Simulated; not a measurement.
Reactions of CH₅ClSeSn, SMILES `C[Se][SnH2][Cl]`.

Calculated with an electronic-structure code (gas phase, PBE0-D4/def2-TZVP geometries, no zero-point term in ΔE). CCSD(T)/CBS adds triple-zeta CCSD(T) − MP2 to the extrapolated MP2 energy (def2 sets, frozen cores). This one scheme is used for every species. def2 core potentials past Kr. For Se, Sn, Zr outer-core shells are correlated without core-valence functions, which leaves a few kJ/mol of doubt a bond. Scalar relativity is left out up to krypton. Each species was taken in one conformer, which may not be the lowest.

```tsv
reaction	MP2/CBS(def2) (kcal/mol)	CCSD(T)/CBS(def2) (kcal/mol)
`C[Se][SnH2][Cl]` + H₂ → `[Cl][SnH2][SeH]` + CH₄	-15.6	-17.2
`C[Se][SnH2][Cl]` + `ClBCl` → `C[Se]B(Cl)Cl` + `[Cl][SnH3]`	3.5	3.6
`C[Se][SnH2][Cl]` + HCl → `[Cl][SnH2][Cl]` + `C[SeH]`	0.1	-0.9
`C[Se][SnH2][Cl]` + H₂S → `[SH][SnH2][Cl]` + `C[SeH]`	5.9	5.3
`C[Se][SnH2][Cl]` + `[CH3][Zr]([NH2])([OH])[OH]` → `C[O][Zr]([CH3])([NH2])[OH]` + `[Cl][SnH2][SeH]`	12.5	10.6
`C[Se][SnH2][Cl]` + H₂ → `C[Se][SnH3]` + HCl	22.3	19.8
`C[Se][SnH2][Cl]` + `C=NC` → `C/N=C\[Se]C` + `[Cl][SnH3]`	24.1	23.9
`C[Se][SnH2][Cl]` + silanol → `[SiH3][O][SnH2][Cl]` + `C[SeH]`	11.5	9.9
`C[Se][SnH2][Cl]` + CH₃OH → `C[O][SnH2][Se]C` + HCl	17.7	17.2
`C[Se][SnH2][Cl]` + `CO[SiH3]` → `CO[SiH2][Se]C` + `[Cl][SnH3]`	4.4	3.6
```

Largest T1 diagnostic: 0.016, for `[CH3][Zr]([NH2])([OH])[OH]`.

Wall times of runs on species here: PBE0-D4/def2-TZVP vibrational analysis (20 runs), 0.15 s to 4.1 min each. They ran on 2 to 4 threads of various AMD EPYC, Arm Neoverse and Intel Xeon processors (where recorded), plus one NVIDIA H100 GPU for 2 of the runs. Some shared hosts and GPUs; development build.
